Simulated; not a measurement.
Reactions of C3H6I2 (`CC(I)CI`).

Program: an electronic-structure code. Geometries: PBE0-D4/def2-TZVP. ΔE: electronic, gas phase. CCSD(T)/CBS adds triple-zeta CCSD(T) − MP2 to the extrapolated MP2 energy (def2 sets, frozen cores). This one scheme is used for every species. DFT in def2-TZVPP. Triplets are unrestricted, without spin–orbit coupling. def2 core potentials past Kr. For I outer-core shells are correlated without core-valence functions, which leaves a few kJ/mol of doubt a bond. One conformer a species, not always the lowest.

| reaction | r2SCAN-D4 (kJ/mol) | CCSD(T)/CBS(def2) (kJ/mol) |
| --- | --- | --- |
| `CC(I)CI` + `CF` → `CC(I)CF` + `CI` | -3 | 3 |
| `CC(I)CI` + H₂ → `CI` + `CCI` | -46 | -41 |
| `CC(I)CI` + `C=C(C)C` → `C=C(C)CC` + `ICCI` | 12 | 13 |
| `CC(I)CI` + H₂ → `CC(C)I` + HI | -58 | -52 |
| `CC(I)CI` + H–F → `CC(I)CF` + HI | 39 | 60 |
| `CC(I)CI` → `ICCI` + `[CH2]` (triplet) | 420 | 446 |
| `CC(I)CI` + H–F → `FC(I)CI` + CH₄ | 33 | 59 |
| `CC(I)CI` + HCl → `ClCI` + `CCI` | 50 | 57 |
| `CC(I)CI` + SiH₄ → `CC([SiH3])I` + `CI` | -18 | -17 |
| `CC(I)CI` + `C[Si]S` → `C[Si]SC` + `ICCI` | 13 | 18 |

Largest T1 diagnostic: 0.014, for `C[Si]S`.

Wall-clock times of runs on species here: PBE0-D4/def2-TZVP vibrational analysis (18 runs), 0.15 s to 3.6 min each. They ran on 2 to 4 threads of various AMD EPYC, Arm Neoverse and Intel Xeon processors (where recorded), plus one NVIDIA H100 GPU for one of the runs. Some shared hosts and GPUs; development build.
